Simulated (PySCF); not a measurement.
Trends in electronic spectra. Method used: PySCF 2.14.0, density-fitted response routines, TDDFT PBE0/def2-SVPD, vertical, gas phase, core orbitals frozen in the response. Geometries: GFN2-xTB; one conformer of each isolated species. Triplets are in the Tamm–Dancoff approximation.

Question: Rank by computed lowest triplet energy, highest first.
A. `NN([SiH3])C1CC1`
B. `C[Si](C)(Cl)Cl`
C. `CO[C@@](C)(F)C#N`
D. `CCc1cnn(C)n1`
E. `O=C1O[C@@H](C(F)(F)F)C=C1F`
F. `O=S1(=O)CC=C(F)C1`
G. `CC(C)N1C=NN=C1`
H. `C=N[Si@@H](C)NC`

Answer: B (7.47 eV), C (6.30 eV), A (5.66 eV), G (5.08 eV), D (4.79 eV), F (4.31 eV), E (3.95 eV), H (3.42 eV).

```json
{"SMILES": "C[Si](C)(Cl)Cl", "T1 (eV)": "7.47", "f (S1)": "0.092", "LUMO (eV)": "0.28", "α (au)": "76.4", "S1 (eV)": "7.79", "first f ≥ 0.01 (nm)": "159", "S1 mainly": "H→L (82%)"}
{"SMILES": "CO[C@@](C)(F)C#N", "T1 (eV)": "6.30", "f (S1)": "0.001", "LUMO (eV)": "-0.11", "α (au)": "57.0", "S1 (eV)": "7.68", "first f ≥ 0.01 (nm)": "161", "S1 mainly": "H→L+1 (39%)"}
{"SMILES": "NN([SiH3])C1CC1", "T1 (eV)": "5.66", "f (S1)": "0.005", "LUMO (eV)": "0.61", "α (au)": "77.5", "S1 (eV)": "5.82", "first f ≥ 0.01 (nm)": "202", "S1 mainly": "H→L (91%)"}
{"SMILES": "CC(C)n1cnnc1", "T1 (eV)": "5.08", "f (S1)": "0.000", "LUMO (eV)": "0.28", "α (au)": "76.0", "S1 (eV)": "5.71", "first f ≥ 0.01 (nm)": "194", "S1 mainly": "H→L+1 (98%)"}
{"SMILES": "CCc1cnn(C)n1", "T1 (eV)": "4.79", "f (S1)": "0.006", "LUMO (eV)": "0.02", "α (au)": "79.5", "S1 (eV)": "6.37", "first f ≥ 0.01 (nm)": "194", "S1 mainly": "H-2→L (94%)"}
{"SMILES": "O=S1(=O)CC=C(F)C1", "T1 (eV)": "4.31", "f (S1)": "0.038", "LUMO (eV)": "-0.65", "α (au)": "69.4", "S1 (eV)": "6.83", "first f ≥ 0.01 (nm)": "182", "S1 mainly": "H-1→L (79%)"}
{"SMILES": "O=C1O[C@@H](C(F)(F)F)C=C1F", "T1 (eV)": "3.95", "f (S1)": "0.000", "LUMO (eV)": "-2.19", "α (au)": "65.5", "S1 (eV)": "5.00", "first f ≥ 0.01 (nm)": "197", "S1 mainly": "H-1→L (86%)"}
{"SMILES": "C=N[Si@@H](C)NC", "T1 (eV)": "3.42", "f (S1)": "0.000", "LUMO (eV)": "-0.72", "α (au)": "79.7", "S1 (eV)": "4.07", "first f ≥ 0.01 (nm)": "188", "S1 mainly": "H-1→L (84%)"}
```

H and L stand for HOMO and LUMO.

- `C[Si](C)(Cl)Cl`: Löwdin shares by element: HOMO chlorine 42%, carbon 34% (atoms not listed hold the other 24%); LUMO chlorine 32%, silicon 22%, carbon 10% or more (atoms not listed hold the other 36%).
- `CO[C@@](C)(F)C#N`: Löwdin shares by element: HOMO oxygen 57%, carbon 14% or more, hydrogen 13% or more (atoms not listed hold the other 16%); LUMO carbon 41% or more, nitrogen 34%, fluorine 12%.
- `NN([SiH3])C1CC1`: Löwdin shares by element: HOMO nitrogen 48% or more, carbon 20% or more, silicon 8% (atoms not listed hold the other 24%); LUMO silicon 20%, hydrogen 18% or more, carbon 9% or more (atoms not listed hold the other 52%).
- `CC(C)n1cnnc1`: Löwdin shares by element: HOMO nitrogen 80% or more, carbon 16% or more; LUMO carbon 40% or more, hydrogen 10% or more (atoms not listed hold the other 50%).
- `CCc1cnn(C)n1`: Löwdin shares by element: HOMO carbon 44% or more, nitrogen 29% or more (atoms not listed hold the other 27%); LUMO nitrogen 68%, carbon 10% or more (atoms not listed hold the other 22%).
- `O=S1(=O)CC=C(F)C1`: Löwdin shares by element: HOMO carbon 70% or more, fluorine 12% (atoms not listed hold the other 18%); LUMO carbon 72% (atoms not listed hold the other 28%).
- `O=C1O[C@@H](C(F)(F)F)C=C1F`: Löwdin shares by element: HOMO carbon 49% or more, oxygen 17% or more, fluorine 11% or more (atoms not listed hold the other 23%); LUMO carbon 62% or more, oxygen 15% or more (atoms not listed hold the other 22%).
- `C=N[Si@@H](C)NC`: Löwdin shares by element: HOMO nitrogen 55% or more, carbon 17% or more, silicon 7% (atoms not listed hold the other 21%); LUMO carbon 42% or more, nitrogen 35% or more, hydrogen 14% or more.

Timing: 8 timed runs behind this (TDDFT PBE0/def2-SVPD; inputs of 11 to 17 atoms) took 18 s to 2.8 min of wall time each (median 45 s), on one thread of Arm Neoverse V1 or Intel Xeon 6975P-C (where recorded). Some hosts were shared, so the times are rough.
